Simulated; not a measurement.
Two isomers of C2H8OSi2: A = `COC1[SiH2][SiH2]1`, B = `O/C=C/[SiH2][SiH3]`.

Isolated molecules relaxed with PBE0-D4/def2-TZVP; ΔE leaves out vibrations. CCSD(T)/CBS is the MP2 limit (def2-TZVPP, def2-QZVPP) plus CCSD(T) − MP2 in def2-TZVPP, frozen cores. DFT in def2-TZVPP. B3LYP here is the variant with VWN-RPA as its local correlation; programs differ in this. Each species was taken in one conformer, which may not be the lowest.

Which is lower in electronic energy at CCSD(T)/CBS, and by how much? (Best estimate.)

The program gave: B, by 31.8 kcal/mol.

Give E(B) − E(A) in kcal/mol with CCSD(T)/def2-TZVPP, r2SCAN-D4, B3LYP-D4, MP2/def2-TZVPP, B3LYP, CCSD/def2-TZVPP, PBE-D4. (Best estimate.)

The calculation gave: CCSD(T)/def2-TZVPP -32.0, r2SCAN-D4 -30.2, B3LYP-D4 -32.6, MP2/def2-TZVPP -31.4, B3LYP -33.5, CCSD/def2-TZVPP -32.7, PBE-D4 -28.6. None reverses the order clearly.

Largest T1 diagnostic: 0.013.

In def2-TZVPP, CCSD(T) changes the Hartree–Fock value by +7.1 kcal/mol (the triples alone add +0.7 kcal/mol) and MP2 changes it by +7.7 kcal/mol. The D4 term adds +0.8 kcal/mol with B3LYP and +0.4 kcal/mol with PBE0; it sums over pairs of atoms, weighted by their polarisabilities, and B3LYP, whose exchange is more repulsive, gets the larger term.

Wall times of runs on species here (13 atoms): PBE-D4/def2-TZVPP single point (2 runs), 2.5 to 3 s each; r2SCAN-D4/def2-TZVPP single point (2 runs), 3.9 to 4.5 s each; PBE0-D4/def2-TZVP relaxation (2 runs), 20 to 33 s each; PBE0-D4/def2-TZVP vibrational analysis, 3 min. They ran on 4 threads of Intel Xeon 6975P-C or Intel Xeon Platinum 8488C. The hosts were shared, so the times are rough. The program was a development build.
